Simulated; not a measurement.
A run on CH$_{3}$NSSi, SMILES `N#CS[SiH3]` with other settings.

```yaml
crystal:
  periodic: [false, false, false]
  atoms:
    - {symbol: N, position_ang: [0.941798, -2.492259, 0.486145]}
    - {symbol: C, position_ang: [0.755696, -1.695964, 0.878777]}
    - {symbol: S, position_ang: [0.604910, 0.216099, 1.338886]}
    - {symbol: Si, position_ang: [-0.289161, 0.888913, -0.549581]}
    - {symbol: H, position_ang: [-1.873170, -0.043388, -0.427343]}
    - {symbol: H, position_ang: [-0.875515, 2.375950, -0.364176]}
    - {symbol: H, position_ang: [0.237828, 0.625253, -1.672265]}
basis:
  gaussian: {orbitals: def2-TZVP, point_charges: [{charge: 1.00, position_ang: [5.349, 0.325, 0.577]}]}
hamiltonian: {xc: {name: r2SCANh}}
scf: {lower_state_search: full}
output: {forces: true}
```

```sh
$ dft run in.yaml --threads 2 --pin off --events-out ev --progress --plain --max-ram 4352MiB
```

Output, abridged:

```
Functional definition: r2SCANh
980 factors; their error is unknown
mean field evaluation 1: about -21267.8610 eV, gradient 7.3e1 eV
mean field evaluation 2: about -21201.0049 eV, gradient 1.6e2 eV
mean field evaluation 4: about -21277.3890 eV, gradient 1.4e1 eV
mean field evaluation 8: about -21277.8480 eV, gradient 8.0e-2 eV
mean field evaluation 16: about -21277.8636 eV, gradient 7.2e-5 eV
mean field -21277.86357457 eV, -781.9470637114 hartree, gradient 1.3e-5 eV, S^2 0.000000; 0 other end points of the search recorded, 0 dependent functions left out
reference -21277.86358524 eV, -781.9470641038 hartree; 23, 23 occupied and 131, 131 virtual orbitals, 980 factors
Total energy: -21277.86358524 eV, -781.9470641038 hartree
Atom 0 at     0.941798    -2.492259     0.486145 Å, force    13.979343   -60.678518   -29.276738 eV/Å
Atom 1 at     0.755696    -1.695964     0.878777 Å, force   -14.174302    64.648214    29.758806 eV/Å
Atom 2 at     0.604910     0.216099     1.338886 Å, force     0.569171    -3.317829    -0.928774 eV/Å
Atom 3 at    -0.289161     0.888913    -0.549581 Å, force    -7.398795     0.681852     6.217566 eV/Å
Atom 4 at    -1.873170    -0.043388    -0.427343 Å, force     2.729029     1.491534    -0.461856 eV/Å
Atom 5 at    -0.875515     2.375950    -0.364176 Å, force     1.231016    -1.565826    -0.064811 eV/Å
Atom 6 at     0.237828     0.625253    -1.672265 Å, force     3.103436    -1.200433    -5.265848 eV/Å
Dipole moment:    -0.267568     0.738162    -0.149746 e Å
```

Hardware: 2 threads of an Intel Xeon Platinum 8488C on a shared host. Wall time 3 s, peak host memory 0.35 GiB.
